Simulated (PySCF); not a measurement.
Species: C₃H₄BrFO.
Bonds: F1–C2, C2–Br3, C2–C4, C4–O5, O5–C6, C2–C6. Hydrogens: H7, H8 on C4; H9, H10 on C6.

The closed-shell ground state was solved at several levels (PySCF, density fitting, gas phase). Isolated species at its GFN2-xTB geometry, gas phase. Relativistic effects, spin–orbit coupling among them, are left out although an element past zinc is present.

```csv
level,basis functions,total energy (Eh),HOMO (eV),LUMO (eV),gap (eV),dipole (D)
CAM-B3LYP/def2-SVPD,179,-2865.4044,-9.51,0.27,9.78,0.36
B3LYP/pcJ-1 (pcSseg-1 on Br),216,-2865.6602,-7.65,-0.73,6.92,0.29
```

(1) Estimate the row for PBE0/pcSseg-1, a basis of 146 functions; the other rows only guide the guess.

(2) Over all these levels, which gives the widest orbital gap and which the narrowest?

(3) How far do the dipole and the HOMO energy spread over the levels?

Answers

(1) Total energy -2864.9855 Eh, HOMO -7.93 eV, LUMO -0.52 eV, gap 7.41 eV, dipole 0.35 D.

(2) CAM-B3LYP/def2-SVPD (range-separated hybrid) has the widest, 9.78 eV, and B3LYP/pcJ-1 (pcSseg-1 on Br) (global hybrid, 20 % exact exchange) the narrowest, 6.92 eV. Functional and basis both differ between the two, so the spread mixes both effects.

(3) The dipole runs from 0.29 to 0.36 D (mean 0.33 D) and the HOMO from -9.51 to -7.65 eV.

Timing: 3 timed runs behind this (inputs of 10 atoms) took 28 to 60 s of wall time each, on one thread of Arm Neoverse N1. Among them: PBE0/pcSseg-1 NMR shielding, 28 s; TDDFT CAM-B3LYP/def2-SVPD, 60 s. Each time covers all that its run computed. The hosts were shared with other jobs.
